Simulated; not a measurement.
The multiplicity was assumed; other spin states weren't computed.

H15N3NiO3 (charge +2) (charge 2, multiplicity 3)

The numbers are results of an electronic-structure code with r2SCAN-D4/def2-TZVP // PBE-D3(BJ)/def2-SVP, not measurements.

```yaml
highest_occupied_spin_orbital: -14.01 eV
charge on the central atom (Mulliken): 0.66 e
total_energy: -1906.8504 Ha
cost: around 70 core-seconds (rough)
```

Bond lengths (Å): Ni1–N2 2.098, Ni1–N6 2.097, Ni1–N10 2.100, Ni1–O14 2.171, Ni1–O17 2.146, Ni1–O20 2.150, N2–H3 1.033, N2–H4 1.032, N2–H5 1.033, N6–H7 1.033, N6–H8 1.033, N6–H9 1.033, N10–H11 1.033, N10–H12 1.033, N10–H13 1.033, O14–H15 0.978, O14–H16 0.979, O17–H18 0.979, O17–H19 0.979, O20–H21 0.978, O20–H22 0.978. Bond angles (°): N2–Ni1–N6 171.7, N2–Ni1–N10 93.9, N2–Ni1–O14 88.2, N2–Ni1–O17 91.4, N2–Ni1–O20 87.1, N6–Ni1–N10 93.8, N6–Ni1–O14 84.4, N6–Ni1–O17 91.0, N6–Ni1–O20 89.3, N10–Ni1–O14 175.6, N10–Ni1–O17 94.6, N10–Ni1–O20 94.0, O14–Ni1–O17 81.4, O14–Ni1–O20 90.0, O17–Ni1–O20 171.3, Ni1–N2–H3 120.1, Ni1–N2–H4 112.1, Ni1–N2–H5 108.1, H3–N2–H4 105.3, H3–N2–H5 105.3, H4–N2–H5 104.8, Ni1–N6–H7 108.5, Ni1–N6–H8 120.4, Ni1–N6–H9 111.2, H7–N6–H8 105.7, H7–N6–H9 104.9, H8–N6–H9 105.0, Ni1–N10–H11 110.5, Ni1–N10–H12 115.9, Ni1–N10–H13 115.2, H11–N10–H12 104.7, H11–N10–H13 104.7, H12–N10–H13 104.8, Ni1–O14–H15 134.0, Ni1–O14–H16 114.4, H15–O14–H16 105.6, Ni1–O17–H18 125.2, Ni1–O17–H19 125.9, H18–O17–H19 104.7, Ni1–O20–H21 125.6, Ni1–O20–H22 127.1, H21–O20–H22 104.9.
Charge +2, spin multiplicity 3.
